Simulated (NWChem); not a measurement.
Species: AlNH₃Cl₂F; SMILES of its parts N.[Al]([Cl])([Cl])[F]

```xyz
8

Al     0.1892     0.2308     0.0163
F      1.3312     1.4291     0.2608
Cl    -0.6653     0.1366    -1.9185
Cl    -1.0613    -0.2173     1.6649
N      1.4215    -1.3570    -0.0043
H      1.1907    -2.0142     0.7435
H      1.3720    -1.8523    -0.8969
H      2.3840    -1.0405     0.1333
```
Atoms are numbered in this order, from 1.

The geometry was optimised at PBE0/def2-SVP. B3LYP is NWChem's, with the RPA form of VWN correlation.

Give the principal values of the shielding tensors (ppm) of Al1, F2, Cl3, N5 from B3LYP/6-311G** (spherical d), GIAO (NWChem), with their diamagnetic and paramagnetic parts as GIAO splits them.


| atom | σ11 | σ22 | σ33 | isotropic | diamagnetic | paramagnetic |
|---|---|---|---|---|---|---|
| Al1 | 400.3 | 490.9 | 510.1 | 467.1 | 795.0 | -327.9 |
| F2 | 272.9 | 302.7 | 383.8 | 319.8 | 470.0 | -150.2 |
| Cl3 | 900.4 | 914.3 | 1078.3 | 964.3 | 1148.4 | -184.1 |
| N5 | 217.0 | 225.6 | 234.1 | 225.6 | 314.5 | -88.9 |
